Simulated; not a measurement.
Reaction (ligand exchange at a B–C bond): `CC(N)BF` + `OBO` → `OBOBF` + `CCN`

Gas-phase electronic energies from the program, PBE0-D4/def2-TZVP geometries. CCSD(T)/CBS is the MP2 limit (def2-TZVPP, def2-QZVPP) plus CCSD(T) − MP2 in def2-TZVPP, frozen cores. This one scheme is used for every species. Functionals use def2-TZVPP. B3LYP here is the variant with VWN-RPA as its local correlation; programs differ in this. One conformer a species, not always the lowest.

Q: Is it downhill or uphill in electronic energy at CCSD(T)/CBS, and by how much? (An estimate is asked.)

A: Computed: Downhill: ΔE = -29.4 kcal/mol.

Q: What do these levels give: ωB97X-V, B3LYP, HF/def2-TZVPP, SCS-MP2/def2-TZVPP, MP2/def2-QZVPP, HF/CBS(def2)? (Best estimate.)

A: the program gave: ωB97X-V -29.1, B3LYP -31.1, HF/def2-TZVPP -34.1, SCS-MP2/def2-TZVPP -30.2, MP2/def2-QZVPP -29.5, HF/CBS(def2) -34.4 kcal/mol.

Largest T1 diagnostic among the species: 0.014.

In def2-TZVPP, CCSD(T) changes the Hartree–Fock value by +4.6 kcal/mol (the triples alone add +0.5 kcal/mol) and MP2 changes it by +4.7 kcal/mol.

Wall times of runs on species here (6 to 12 atoms): PBE0-D4/def2-TZVPP single point (4 runs), 1.2 to 4.9 s each on 2 to 4 threads; PBE0-D4/def2-TZVP vibrational analysis (2 runs), 47 to 83 s each on 2 threads. They ran on various AMD EPYC and Arm Neoverse processors (where recorded). Some hosts were shared, and the program was a development build.
